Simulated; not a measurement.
Isolated molecules relaxed with PBE0-D4/def2-TZVP; ΔE leaves out vibrations. CCSD(T)/CBS is the MP2 limit (def2-TZVPP, def2-QZVPP) plus CCSD(T) − MP2 in def2-TZVPP, frozen cores. DFT in def2-TZVPP. One conformer a species, not always the lowest.

Reaction (formal exchange of groups at a C–C bond): `FC[C@@]1(F)O[C@H]1F` + `S=C[SiH2]S` → `FCC(=S)[SiH2]S` + `F[C@@H]1O[C@H]1F`

```json
{"species": "`FC[C@@]1(F)O[C@H]1F`", "PBE-D4 energy (Eh)": "-490.54545"}
{"species": "`S=C[SiH2]S`", "PBE-D4 energy (Eh)": "-1125.89656"}
{"species": "`FCC(=S)[SiH2]S`", "PBE-D4 energy (Eh)": "-1264.37190"}
{"species": "`F[C@@H]1O[C@H]1F`", "PBE-D4 energy (Eh)": "-352.07672"}
```

Problem. Work out ΔE.

Solution. ΔE = (-1264.37190) + (-352.07672) − (-490.54545) − (-1125.89656) = -0.00661 Eh = -4.1 kcal/mol. CCSD(T)/CBS gives -1.2 kcal/mol.

Largest T1 diagnostic among the species: 0.015.

From PBE to PBE0 (25 % exact exchange), in def2-TZVPP and without D4, ΔE moves by +1.1 kcal/mol. In def2-TZVPP, CCSD(T) changes the Hartree–Fock value by −4.3 kcal/mol (the triples alone add −1.0 kcal/mol) and MP2 changes it by −5.7 kcal/mol.

Wall times of runs on species here (7 to 11 atoms): PBE-D4/def2-TZVPP single point (4 runs), 0.8 to 7 s each; CCSD(T)/def2-TZVPP single point (4 runs), 25 s to 7.5 min each. They ran on 2 to 4 threads of various Arm Neoverse and Intel Xeon processors. The hosts were shared with other jobs. The program was a development build.
